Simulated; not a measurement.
Values are calculated unless marked as measured or tabulated.
Neutral nobelium, [Rn] 5f14 7s2. Code: a radial shooting solver on a logarithmic mesh with Libxc functionals. Model: non-relativistic Kohn-Sham, exchange-only LDA, spin-polarised, spherical densities, point nucleus. Every spin shell is full or empty, so the densities are truly spherical. Functionals are evaluated on that one density, not self-consistently. Rank these exchange functionals by their error against the exact value of the orbitals, and give that value: LDA, PBE, PBEsol, RPBE, PW86, OPTX, SOGGA, G96, EV93, TPSS, SCAN, r2SCAN.

Answer. Exact: -511.504 hartree. From best to worst, with 100 (|E| - |E exact|)/|E exact| (equal figures are ties): SCAN +0.03, RPBE -0.19, r2SCAN -0.20, PBE -0.28, PW86 -0.42, TPSS -0.44, EV93 -0.52, G96 +0.52, PBEsol -1.58, SOGGA -1.58, OPTX +2.23, LDA -3.35.

The calculation behind this needed 0.69 s on one thread (processor not recorded).
